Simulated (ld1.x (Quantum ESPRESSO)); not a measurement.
**Ac: excitation energies, all-electron against TM**

- Element: actinium (Ac)
- Generator: ld1.x (Quantum ESPRESSO) 7.5
- Type: norm-conserving Troullier–Martins (Kleinman–Bylander form)
- Functional: BP86
- Relativity: fully relativistic
- Frozen core: [Xe] 4f14 5d10
- Valence charge: 11
- Reference configuration: 5f0 6s2 6p6 6d1 7s1 7p0 (charge +1)
- Partial waves: 6s (bound): rc 2.45 bohr; 6p (bound): rc 3.30 bohr; 5f (bound, empty): rc 2.15 bohr; 6d (bound): rc 4.20 bohr
- Local potential: the d channel
- Core correction: a·sin(br)/r model core inside 2.15 bohr

Open shells are filled in proportion to 2j + 1 (rel_dist='average').

Occupied shells without a wave of their own: 7s. They enter only through the test configuration that unscreens the potential, and ld1.x also counts them in the model core charge.

Energies are relative to the spin-unpolarised reference configuration 5f0 6s2 6p6 6d1 7s1 7p0; without spin polarisation the order of configurations can differ from experiment. The d channel is local and has no spin–orbit splitting in the pseudo-atom.

ld1.x takes every shell without a wave as core, so the model core holds the 7s electrons as well and exchange and correlation see them twice. This cancels in the reference configuration, but the file is broken for other ones, and its errors say nothing about a proper core correction.

```csv
valence configuration,charge,ΔE all-electron (eV),error AE − PS (meV)
5f0 6s2 6p6 6d1 7s2 7p0,0,-6.423,+729
5f0 6s2 6p6 6d1 7s0 7p0,+2,11.400,-1551
5f0 6s2 6p6 6d0 7s0 7p0,+3,28.473,-2300
5f0 6s2 6p6 6d2 7s0 7p0,+1,1.348,-1045
5f0 6s2 6p6 6d1 7s0 7p2,0,-0.616,-990
5f0 6s2 6p6 6d2 7s1 7p0,0,-4.655,-69
5f1 6s2 6p6 6d1 7s0 7p0,+1,4.136,-733
```

Levels in the configuration 5f0 6s2 6p6 6d0 7s0 7p0:

```tsv
level	all-electron (eV)	pseudo (eV)
6s j=1/2	-62.008	-62.969
6p j=1/2	-46.493	-47.409
6p j=3/2	-39.439	-40.301
```

These tests converged, but a pseudo level misses the all-electron one widely, so the file describes the atom poorly there or has found another state: 5f0 6s2 6p6 6d1 7s2 7p0: empty 5f by 31.0 eV; 5f0 6s2 6p6 6d1 7s0 7p0: empty 7s by 2.2 eV (a node warning on the way); 5f0 6s2 6p6 6d0 7s0 7p0: empty 7s by 3.1 eV (a node warning on the way); 5f0 6s2 6p6 6d2 7s1 7p0: empty 5f by 33.9 eV. ld1.x printed “convergence not achieved” for 7 of the counted tests; their residual had stalled under 1e-8, short of the target of 1e-14.

The potential misses its own reference levels by up to 1.1 eV, so it is not fit for use.

Run time: the run behind this took 6.7 s of wall time on one thread (processor not recorded).
